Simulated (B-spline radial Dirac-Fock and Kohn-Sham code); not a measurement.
L3 emission of Cm⁺

System: Cm⁺, configuration [Rn] 5f6 7s2 7p1 (not the ground configuration).

Model: independent-particle rates on relativistic LDA orbitals of the hole state (multipoles up to L = 3, Coulomb Auger matrix elements, transition energies from Dirac-Fock). Program: a B-spline atomic structure program.

| line | multipole | energy (eV) | rate (s⁻¹) | share (%) |
| --- | --- | --- | --- | --- |
| Lℓ | E1 | 12623.9 | 3.19e+14 | 4.80 |
| L3-M2 | E2 | 13022.6 | 4.19e+12 | 0.0632 |
| L3-M3 | E2 | 14122.5 | 3.84e+12 | 0.0578 |
| Lα2 | E1 | 14742.4 | 5.04e+14 | 7.59 |
| Lα1 | E1 | 14957.3 | 4.42e+15 | 66.6 |
| Lβ6 | E1 | 17277.8 | 8.24e+13 | 1.24 |
| Lβ15 | E1 | 18045.2 | 1.02e+14 | 1.54 |
| Lβ2 | E1 | 18098.7 | 9.44e+14 | 14.2 |
| L3-N6 | E2 | 18481.2 | 1.57e+12 | 0.0236 |
| L3-N7 | E2 | 18495.2 | 8.61e+12 | 0.130 |
| Lβ7 | E1 | 18580.2 | 2.20e+13 | 0.332 |
| L3-O4 | E1 | 18841.3 | 2.11e+13 | 0.317 |
| Lβ5 | E1 | 18852.3 | 1.95e+14 | 2.93 |
| L3-P1 | E1 | 18917.1 | 4.75e+12 | 0.0716 |

The listed lines hold 99.9 % of the radiative rate. The radiative width is 4.37 eV in the length form and 4.43 eV in the velocity form; the two differ because the transition energies are not eigenvalue differences of the potential that gave the orbitals.

Values without a named source are computed, but for edge energies of neutral atoms, which are taken from tables.
